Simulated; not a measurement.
Compare A (`[F][Al]1[CH2][GeH2]1`) with its isomer B (`F[CH]1[AlH][GeH2]1`).

Isolated molecules relaxed with PBE0-D4/def2-TZVP; ΔE leaves out vibrations. CBS: MP2 limit from def2 TZ/QZ plus the TZ coupled-cluster correction, frozen cores. DFT in def2-TZVPP. B3LYP here is the variant with VWN-RPA as its local correlation; programs differ in this. For Ge outer-core shells are correlated without core-valence functions, which leaves a few kJ/mol of doubt a bond. Scalar relativity is left out up to krypton.

A:

Z-matrix (Å, degrees):
```
C
Al 1 1.915
Ge 1 2.079 2 72.0
H 1 1.092 2 121.8 3 107.0
H 1 1.092 2 121.4 3 -106.8
F 2 1.643 1 143.7 3 -179.8
H 3 1.539 1 113.0 2 -117.9
H 3 1.539 1 112.9 2 117.7
```

B:

```xyz
8

F    -2.007   -0.493    0.676
C    -0.839    0.188    0.439
Al   -0.055    1.058   -1.112
Ge    1.012   -0.648    0.206
H    -0.625    0.854    1.296
H    -0.327    1.824   -2.471
H     0.991   -2.008   -0.523
H     1.850   -0.775    1.489
```

(1) Which is lower in electronic energy at CCSD(T)/CBS, and by how much? (Estimate.)

(2) Give E(B) − E(A) in kJ/mol with LDA (SPW92), B3LYP-D4, ωB97M-V, B2PLYP, MP2/def2-TZVPP, BLYP-D4, CCSD(T)/def2-TZVPP. (An estimate is asked.)

(3) Does the order hold for the free energy at 298.15 K (harmonic terms from PBE0-D4)? (Estimate.)

Largest T1 diagnostic: 0.014.

Answers

(1) The calculation gave: A, by 305.2 kJ/mol.

(2) The program gave: LDA (SPW92) 274.4, B3LYP-D4 291.3, ωB97M-V 296.0, B2PLYP 302.6, MP2/def2-TZVPP 318.7, BLYP-D4 283.0, CCSD(T)/def2-TZVPP 304.2. None reverses the order clearly.

(3) The calculation gave: Yes: G(B) − G(A) = +298.5 kJ/mol.

From PBE to PBE0 (25 % exact exchange), in def2-TZVPP and without D4, E(B) − E(A) moves by +10.0 kJ/mol. Leaving LDA and LC-ωPBE aside and taking each functional with its dispersion term where it has one, the values, not all of them listed here, spread over 28.4 kJ/mol, from revPBE-D4 to PBE-QIDH. LDA lies −3.9 kJ/mol from PBE without D4.

Wall-clock times of runs on species here (8 atoms): BLYP-D4/def2-TZVPP single point (2 runs), 1.5 to 3.5 s each; PBE-D4/def2-TZVPP single point (2 runs), 1.9 to 4.2 s each; PBE0-D4/def2-TZVPP single point (2 runs), 2.4 to 6.5 s each; B97M-V/def2-TZVPP single point (2 runs), 6 to 14 s each; PBE0-D4/def2-TZVP relaxation (2 runs), 18 to 54 s each; PBE0-D4/def2-TZVP vibrational analysis (2 runs), 87 s to 2.8 min each. They ran on 2 threads of Arm Neoverse V1 or Intel Xeon Platinum 8581C. The hosts were shared with other jobs. The program was a development build.
